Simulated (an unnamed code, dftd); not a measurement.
Reaction: AsH3 (SMILES [AsH3]) + H+ → AsH4+ (SMILES [AsH4+])
Each species at its own B3LYP-D3(BJ)/def2-TZVP minimum (unnamed code).

Wanted: proton affinity (enthalpy at 298 K, B3LYP-D3(BJ) rigid-rotor harmonic-oscillator terms), positive where energy is released, in kcal/mol. Open shells are spin-unrestricted; no spin-orbit coupling. Correlated methods leave the cores frozen (noble-gas shells, and filled d and f shells in the p block). No relativity. CBS(X,Y): correlation extrapolated as X^-3, Hartree-Fock from the larger set (Q,5: extrapolated as (X+1)exp(-9√X)). A bracket is a step between two methods taken in the basis named. Double hybrids freeze cores in their MP2 part.

```json
[
 {"level": "r2SCAN-D3(BJ)/def2-TZVPD", "program": "unnamed code + dftd3", "proton affinity (kcal/mol)": "180.2", "difference against the last row": "-1.4"},
 {"level": "r2SCAN-D4/def2-TZVPD", "program": "unnamed code + dftd4", "proton affinity (kcal/mol)": "180.1", "difference against the last row": "-1.5"},
 {"level": "r2SCAN/def2-TZVPD", "program": "unnamed code", "proton affinity (kcal/mol)": "180.1", "difference against the last row": "-1.5"},
 {"level": "B3LYP/def2-TZVPD", "program": "unnamed code", "proton affinity (kcal/mol)": "179.7", "difference against the last row": "-1.9"},
 {"level": "B2PLYP/def2-TZVPD", "program": "unnamed code", "proton affinity (kcal/mol)": "180.4", "difference against the last row": "-1.2"},
 {"level": "CCSD/cc-pVTZ", "program": "unnamed code", "proton affinity (kcal/mol)": "183.3", "difference against the last row": "1.7"},
 {"level": "CCSD/CBS(cc-pVQZ,cc-pV5Z)", "program": "unnamed code", "proton affinity (kcal/mol)": "183.0", "difference against the last row": "1.4"},
 {"level": "CCSDT(Q)/cc-pVDZ", "program": "unnamed code", "proton affinity (kcal/mol)": "183.7", "difference against the last row": "2.1"},
 {"level": "CCSDT(Q)/cc-pVQZ", "program": "unnamed code", "proton affinity (kcal/mol)": "182.1", "difference against the last row": "0.5"},
 {"level": "CCSD(T)/CBS(cc-pVQZ,cc-pV5Z) + [CCSDT(Q) - CCSD(T)]/cc-pVTZ + [CCSDTQ - CCSDT(Q)]/cc-pVDZ", "program": "unnamed code", "proton affinity (kcal/mol)": "181.6", "difference against the last row": "0.0"},
 {"level": "CCSD(T)/CBS(cc-pVQZ,cc-pV5Z) + [CCSDT(Q) - CCSD(T)]/cc-pVQZ + [CCSDTQ - CCSDT(Q)]/cc-pVDZ", "program": "unnamed code", "proton affinity (kcal/mol)": "181.6", "difference against the last row": "0.0"}
]
```
